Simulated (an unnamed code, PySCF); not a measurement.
C2H7O2, charge +1, singlet, at a GFN2-xTB geometry, atoms displaced at random by about 0.08 Å a coordinate. Base run: PySCF with R2SCAN/STO-3G, gradient.

PySCF was given this input:
```python
from pyscf import gto, scf, dft

mol = gto.M(
    atom='''
O     0.809610   -0.249675   -0.905660
C     0.590224    0.839112   -0.170707
C    -0.838020    0.486730    0.369665
O    -0.804443   -0.886777    0.665789
H     1.859004   -0.359560   -1.040654
H     1.275736    0.940357    0.793096
H     0.661395    1.651729   -0.843240
H    -0.991042    1.150470    1.211419
H    -1.513521    0.928490   -0.269887
H     0.026631   -1.068226   -0.114085
H    -1.627461   -1.300016    0.336275
''',
    basis='sto-3g',
    charge=1,
    spin=0,
    verbose=4,
)

mf = dft.RKS(mol)
mf.xc = 'r2scan'
mf.kernel()
g = mf.nuc_grad_method()
grad = g.kernel()
```

Programs used: unnamed code, PySCF; a row that names a program was run with it.

The coordinate followed is x of atom 2.

Variants of this job, named by their change:

```tsv
change	dE/dx (Eh/bohr)	net force (Eh/bohr)
base	-0.003977	0.002292
conv_tol = 1e-4	-0.003948	0.002292
density fitting = on; auxbasis_response = off	-0.003676	0.004842
finite difference step (bohr) = 0.2; conv_tol = 1e-11	-0.008321	-
conv_tol = 1e-6	-0.003948	0.002292
grids.level = 1; grid_response = off	-0.003203	0.002990
code = unnamed	-0.004176	0.000000
finite difference step (bohr) = 0.01; conv_tol = 1e-11	-0.004166	-
finite difference step (bohr) = 1e-5; conv_tol = 1e-11	-0.004155	-
grids.level = 5; grid_response = on	-0.004187	0.000000
grids.level = 0; grid_response = off	-0.001830	0.033223
grid_response = on	-0.004155	0.000000
```

The net force is zero for an exact gradient.
